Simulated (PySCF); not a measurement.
Computed magnetic data of one metal complex (SC-NEVPT2 in the d shell, PySCF, with spin-orbit coupling):

```json
{"T / K": "2", "χT / cm³ K mol⁻¹": "2.053", "μeff / μB": "4.05"}
{"T / K": "5", "χT / cm³ K mol⁻¹": "2.100", "μeff / μB": "4.10"}
{"T / K": "10", "χT / cm³ K mol⁻¹": "2.179", "μeff / μB": "4.17"}
{"T / K": "20", "χT / cm³ K mol⁻¹": "2.337", "μeff / μB": "4.32"}
{"T / K": "30", "χT / cm³ K mol⁻¹": "2.492", "μeff / μB": "4.46"}
{"T / K": "50", "χT / cm³ K mol⁻¹": "2.763", "μeff / μB": "4.70"}
{"T / K": "75", "χT / cm³ K mol⁻¹": "2.988", "μeff / μB": "4.89"}
{"T / K": "100", "χT / cm³ K mol⁻¹": "3.115", "μeff / μB": "4.99"}
{"T / K": "150", "χT / cm³ K mol⁻¹": "3.235", "μeff / μB": "5.09"}
{"T / K": "200", "χT / cm³ K mol⁻¹": "3.292", "μeff / μB": "5.13"}
{"T / K": "250", "χT / cm³ K mol⁻¹": "3.332", "μeff / μB": "5.16"}
{"T / K": "300", "χT / cm³ K mol⁻¹": "3.368", "μeff / μB": "5.19"}
```

Powder magnetisation at 2 K: 0.87 μB at 0.5 T, 1.51 μB at 1 T, 2.12 μB at 2 T, 2.29 μB at 3 T, 2.40 μB at 5 T, 2.45 μB at 7 T.

Question: Which of these complexes, all computed at model or optimised geometries, gave the data?
A. [Co(NCH)3]2+ (d7, trigonal planar)
B. [Co(OH)4]2- (d7, tetrahedral)
C. [Cr(NH3)5]3+ (d3, square pyramidal)
D. [MoI4]- (d3, tetrahedral)

Answer: A. [Co(NCH)3]2+ (d7, trigonal planar) has NEVPT2: 2S+1 = 4, 5.19 μB at 300 K, 4.17 μB at 10 K, 2.45 μB at 7 T. The others: [Cr(NH3)5]3+ (d3, square pyramidal) has NEVPT2: 2S+1 = 4, 3.84 μB at 300 K, 3.82 μB at 10 K, 2.94 μB at 7 T; [MoI4]- (d3, tetrahedral) has NEVPT2: 2S+1 = 4, 3.55 μB at 300 K, 2.51 μB at 10 K, 1.46 μB at 7 T; [Co(OH)4]2- (d7, tetrahedral) has NEVPT2: 2S+1 = 4, 4.54 μB at 300 K, 4.11 μB at 10 K, 2.56 μB at 7 T.

On [Co(NCH)3]2+: The geometry is a model, and the complex may not exist in this form.

Time and hardware: 4 timed runs behind this (inputs of 5 to 21 atoms) took 8.1 to 82 s of wall time each, on one thread of Arm Neoverse V1 or Arm Neoverse V2. The hosts were shared with other jobs, which can slow a run.
